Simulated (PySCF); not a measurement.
Electric field gradients of trans-Pt(CN)2(CNMe)2 (SMILES C[N+]#[C-]->[Pt]([C]#N)([C]#N)<-[C-]#[N+]C)

Geometry:
```csv
atom,x (Å),y (Å),z (Å)
Pt1,-0.011,0.000,0.003
C2,2.002,-0.006,-0.032
N3,3.165,-0.010,-0.053
C4,-0.003,1.957,0.003
N5,0.008,3.117,0.001
C6,0.023,4.522,-0.004
H7,-0.087,4.895,1.024
H8,-0.810,4.899,-0.615
H9,0.975,4.881,-0.420
C10,-2.025,0.006,0.039
N11,-3.188,0.010,0.061
C12,-0.015,-1.957,0.004
N13,-0.015,-3.117,0.007
C14,-0.012,-4.523,0.011
H15,-0.083,-4.894,-1.021
H16,-0.872,-4.892,0.587
H17,0.919,-4.889,0.465
```

Calculated values (PySCF 2.14 with density-fitted X2C routines): field gradients with picture change, PBE0/pcSseg-1 (x2c-TZVPall-2c with s functions decontracted on Pt), two-component X2C with spin–orbit coupling (screened-nuclear two-electron part), isolated molecule, Gaussian nuclear model, PBE0-D3(BJ)/def2-SVP geometry.

Quadrupole moments (barn): 14N 0.02044.

(1) Give Vzz, the asymmetry η and eQq/h.

(2) What do the heavy atoms' gradients become without picture change?

Answers

(1) 
| nucleus | atoms | Vzz (au) | η | eQq/h (MHz) |
| --- | --- | --- | --- | --- |
| 14N | N3/N11 | -0.958 | 0.06 | -4.60 |
| 14N | N5/N13 | 0.185 | 0.45 | 0.89 |

(2) 
| atoms | with picture change | without |
| --- | --- | --- |
| Pt1 | 5.942 | 8.758 |

Vzz in au. Without picture change the untransformed operator acts on decoupled orbitals, whose amplitude near the nucleus is too large.

The PySCF run behind this (17 atoms in its input) took 21 min on one thread of Arm Neoverse V1, with a peak memory of 2.4 GiB. The host was shared with other jobs, which can slow a run.
